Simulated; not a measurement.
Reactions of C₂H₅AlClNO (`[CH3][Al]([OH])[C](=N)Cl`).

Computed with an electronic-structure code on PBE0-D4/def2-TZVP structures; ΔE is electronic, products minus reactants. CBS: MP2 limit from def2 TZ/QZ plus the TZ coupled-cluster correction, frozen cores. This one scheme is used for every species. DFT in def2-TZVPP. For Br, Ga, Se outer-core shells are correlated without core-valence functions, which leaves a few kJ/mol of doubt a bond. Scalar relativity is left out up to krypton. Each species was taken in one conformer, which may not be the lowest. Close contacts that the SMILES don't draw, and that count in the energies: Ga···O 2.10 Å in `[CH3][Al]([OH])[Se][GaH2]`.

```tsv
reaction	r2SCAN-D4 (kJ/mol)	PBE-D4 (kJ/mol)	PBE0-D4 (kJ/mol)	CCSD(T)/CBS(def2) (kJ/mol)
`[CH3][Al]([OH])[C](=N)Cl` + CH₃OH → `C[O][Al]([CH3])[OH]` + `N=CCl`	-106	-96	-103	-107
`[CH3][Al]([OH])[C](=N)Cl` + H₂S → `[CH3][Al]([OH])[SH]` + `N=CCl`	-90	-85	-93	-90
`[CH3][Al]([OH])[C](=N)Cl` + `[GaH2][SeH]` → `[CH3][Al]([OH])[Se][GaH2]` + `N=CCl`	-130	-120	-134	-134
`[CH3][Al]([OH])[C](=N)Cl` + `FBr` → `[CH3][Al]([OH])[F]` + `N=C(Cl)Br`	-357	-336	-351	-359
`[CH3][Al]([OH])[C](=N)Cl` + `F[SiH3]` → `[CH3][Al]([OH])[SiH2]F` + `N=CCl`	36	24	23	37
`[CH3][Al]([OH])[C](=N)Cl` + `N=C(N)Br` → `[CH3][Al]([OH])[C](=N)N` + `N=C(Cl)Br`	29	24	26	26
`[CH3][Al]([OH])[C](=N)Cl` + `[SiH3]C=S` → `[CH3][Al]([OH])[SiH3]` + `N=C(Cl)C=S`	20	10	11	27
`[CH3][Al]([OH])[C](=N)Cl` + `O[SiH2]F` → `[CH3][Al]([OH])[SiH2]O` + `N=C(F)Cl`	234	211	219	254
`[CH3][Al]([OH])[C](=N)Cl` + H₂O → `[CH3][Al]([OH])[OH]` + `N=CCl`	-109	-99	-106	-109
`[CH3][Al]([OH])[C](=N)Cl` + `BN` → `[CH3][AlH][OH]` + `N=C(Cl)BN`	-4	-5	-5	-3
```

Largest T1 diagnostic: 0.015, for `[SiH3]C=S`.

Wall-clock times of runs on species here (2 to 13 atoms): PBE-D4/def2-TZVPP single point (26 runs), 0.2 to 9 s each on 2 to 4 threads, plus one NVIDIA H100 GPU for one of the runs; PBE0-D4/def2-TZVP vibrational analysis (25 runs), 0.8 s to 4.2 min each on 2 to 4 threads, plus one NVIDIA H100 GPU for one of the runs. They ran on various AMD EPYC, Arm Neoverse and Intel Xeon processors (where recorded). Some hosts and some GPUs were shared, and the program was a development build.
